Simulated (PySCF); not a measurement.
## C4HClN2O: core ionisation energies

Species: C₄HClN₂O.
Atom-mapped SMILES: `[N:1]#[C:2][c:3]1[n:4][cH:5][c:6]([Cl:7])[o:8]1`

Computed, not measured: PySCF, delta-SCF UKS SCAN, pcX-2 on the ionised atom, pcseg-1 elsewhere, spin-free X2C. Each binding energy is the total energy of the core-ionised species, with the hole localised on one atom, minus that of the ground state; both are solved self-consistently, so orbital relaxation is included.

**Question.** What binding energy does each computed site have?

**Answer.** 
```json
{"atom(s)": "N1", "bonded to": "C (triple bond)", "level": "N 1s", "binding energy (eV)": "405.43", "2p1/2 (eV)": "–", "above the level's lowest (eV)": "0.00", "count": "1"}
{"atom(s)": "C2", "bonded to": "N (triple bond) and C", "level": "C 1s", "binding energy (eV)": "292.78", "2p1/2 (eV)": "–", "above the level's lowest (eV)": "+0.49", "count": "1"}
{"atom(s)": "C3", "bonded to": "O (aromatic in the SMILES), N (aromatic in the SMILES) and C", "level": "C 1s", "binding energy (eV)": "294.38", "2p1/2 (eV)": "–", "above the level's lowest (eV)": "+2.09", "count": "1"}
{"atom(s)": "N4", "bonded to": "2 C (aromatic in the SMILES)", "level": "N 1s", "binding energy (eV)": "406.08", "2p1/2 (eV)": "–", "above the level's lowest (eV)": "+0.65", "count": "1"}
{"atom(s)": "C5", "bonded to": "N (aromatic in the SMILES), C (aromatic in the SMILES) and H", "level": "C 1s", "binding energy (eV)": "292.29", "2p1/2 (eV)": "–", "above the level's lowest (eV)": "0.00", "count": "1"}
{"atom(s)": "C6", "bonded to": "O (aromatic in the SMILES), Cl and C (aromatic in the SMILES)", "level": "C 1s", "binding energy (eV)": "294.29", "2p1/2 (eV)": "–", "above the level's lowest (eV)": "+2.00", "count": "1"}
{"atom(s)": "Cl7", "bonded to": "C", "level": "Cl 2p3/2", "binding energy (eV)": "207.82", "2p1/2 (eV)": "209.48", "above the level's lowest (eV)": "0.00", "count": "1"}
{"atom(s)": "Cl7", "bonded to": "C", "level": "Cl 1s", "binding energy (eV)": "2830.45", "2p1/2 (eV)": "–", "above the level's lowest (eV)": "0.00", "count": "1"}
{"atom(s)": "O8", "bonded to": "2 C (aromatic in the SMILES)", "level": "O 1s", "binding energy (eV)": "541.66", "2p1/2 (eV)": "–", "above the level's lowest (eV)": "0.00", "count": "1"}
```

The listed C 1s values span 2.09 eV, from C5 (bonded to N (aromatic in the SMILES), C (aromatic in the SMILES) and H) to C3 (bonded to O (aromatic in the SMILES), N (aromatic in the SMILES) and C).

The listed N 1s values span 0.65 eV, from N1 (bonded to C (triple bond)) to N4 (bonded to 2 C (aromatic in the SMILES)). Summing the Pauling electronegativity differences to the bonded atoms, each weighted by its formal bond order, gives -1.47 for the lowest site and -1.47 for the highest; the sum is the same at every site.

**Question.** Which photon energy gives electrons from C 1s of C5 a kinetic energy of 20 eV, and what is their de Broglie wavelength?

**Answer.** hν = 292.29 + 20 = 312.29 eV, recoil neglected; λ = 12.264 Å/√(E/eV) = 2.74 Å.

**Question.** Which effective nuclear charge Zeff reproduces each element's mean 1s value in the hydrogen-like formula E = 13.606 eV × Zeff²?

**Answer.** C (Z = 6): mean 293.4 eV, Zeff = 4.64, Z − Zeff = 1.36; N (Z = 7): mean 405.8 eV, Zeff = 5.46, Z − Zeff = 1.54; O (Z = 8): mean 541.7 eV, Zeff = 6.31, Z − Zeff = 1.69; Cl (Z = 17): mean 2830.5 eV, Zeff = 14.42, Z − Zeff = 2.58. Means run over the listed sites, weighted by atom count.

2p3/2 and 2p1/2 are the ΔSCF energy of one spin-free 2p hole plus the eigenvalues of a spin–orbit and ligand-field matrix of the shell. 2p1/2 minus 2p3/2 (ligand field included): Cl 1.66 eV. Isolated species at its GFN2-xTB geometry, gas phase.

The PySCF run behind this (9 atoms in its input) took 2.1 min (wall time) on one thread (processor not recorded).
